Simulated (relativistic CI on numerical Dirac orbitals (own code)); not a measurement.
Level scheme of Es³⁸⁺

Computed by Dirac-Coulomb-Breit CI, separate exchange-only KLI orbitals for each configuration, a model potential for QED, unscaled Slater integrals (own radial code, finite nucleus).

CI space (outside the closed core [Kr]): 4d10.4f14.5s, 4d10.4f14.5p, 4d10.4f14.5d, 4d10.4f13.5s2, 4d10.4f14.5f, 4d10.4f13.5s.5p, 4d10.4f14.5g, 4d10.4f13.5s.5d, 4d10.4f14.6s, 4d9.4f14.5s2, 4d10.4f14.6p, 4d10.4f13.5s.5f, 4d10.4f14.6d, 4d9.4f14.5s.5p, 4d10.4f13.5s.6s, 4d10.4f14.6f, 4d10.4f14.7s. Double excitations out of closed p, d and f shells are left out; levels of such configurations are missing from the list, as are those of other unlisted configurations, and high levels can miss mixing partners.

The lowest level is 4d10.4f14.5s 2S_1/2, with 100 % of that term; Hund's rules for 4d10.4f14.5s give 2S with J = 1/2, in agreement.

```tsv
No.	Configuration	Term	J	E (eV)	%	Landé g	Lifetime (s)
1	4d10.4f14.5s	2S	1/2	0.000	100	1.997	
2	4d10.4f14.5p	2P°	1/2	83.665	100	0.661	1.70e-11
3	4d10.4f14.5p	2P°	3/2	204.571	100	1.330	1.14e-12
4	4d10.4f13.5s2	2F°	7/2	240.288	100	1.137	6.76e-03
5	4d10.4f13.5s2	2F°	5/2	258.363	100	0.850	2.10e-05
6	4d10.4f13.5s.5p	4D	7/2	313.798	32	1.182	3.10e-09
7	4d10.4f13.5s.5p	2G	7/2	320.093	33	1.112	4.00e-11
8	4d10.4f13.5s.5p	2G	9/2	320.107	39	1.184	3.70e-11
9	4d10.4f13.5s.5p	2D	5/2	320.451	37	1.085	3.59e-11
10	4d10.4f13.5s.5p	4G	5/2	332.106	56	0.769	1.22e-09
11	4d10.4f14.5d	2D	3/2	333.027	96	0.791	6.11e-13
12	4d10.4f13.5s.5p	2G	7/2	338.404	41	0.988	3.65e-11
13	4d10.4f13.5s.5p	2D	5/2	338.694	30	0.988	3.91e-11
14	4d10.4f13.5s.5p	4F	3/2	339.388	45	0.661	9.80e-12
15	4d10.4f14.5d	2D	5/2	355.507	100	1.197	1.92e-12
16	4d10.4f13.5s.5p	4G	11/2	435.370	100	1.268	1.03e-07
17	4d10.4f13.5s.5p	2D	3/2	437.076	72	0.883	5.98e-09
18	4d10.4f13.5s.5p	4D	5/2	437.645	39	1.147	9.51e-11
19	4d10.4f13.5s.5p	2F	7/2	438.548	34	1.221	9.28e-11
20	4d10.4f13.5s.5p	4F	9/2	438.672	57	1.242	1.38e-10
21	4d10.4f13.5s.5p	2D	5/2	448.850	70	1.122	8.12e-13
22	4d10.4f13.5s.5p	2G	9/2	449.518	72	1.143	7.64e-13
23	4d10.4f13.5s.5p	4D	1/2	452.048	100	-0.013	1.02e-07
24	4d10.4f13.5s.5p	2F	7/2	452.133	70	1.121	7.11e-13
25	4d10.4f13.5s.5p	4D	3/2	454.055	60	0.928	6.54e-11
26	4d10.4f13.5s.5p	2G	9/2	455.112	63	1.137	4.04e-11
27	4d10.4f13.5s.5p	4F	5/2	456.341	50	1.055	8.63e-11
28	4d10.4f13.5s.5p	4F	7/2	456.797	31	1.098	5.84e-11
29	4d10.4f13.5s.5p	2D	3/2	466.464	74	0.701	8.03e-13
30	4d10.4f13.5s.5p	2G	7/2	467.965	71	0.949	7.52e-13
```

Energies count from the lowest computed level; ° marks odd parity; lifetimes are radiative, by E1, M1, E2, M2, E3 decay to levels of this space only.

The mean weight of the leading LS term, summed over parents, in these 30 levels is 66 %, and that of the leading jj configuration (from the same eigenvectors) 99 %, so jj coupling describes them better and the LS labels are nominal.

At this charge energies of transitions that change n are usually good to better than 1 %, and those within a shell (Δn = 0) to a few per cent.

LS names give the leading component of a level, which can be under half, so a name can repeat, a term be missing and a line seem to break the LS rules.

The calculation behind this took 1.1 s (wall time) on one thread of Arm Neoverse V2. The host was shared, so the time is rough.
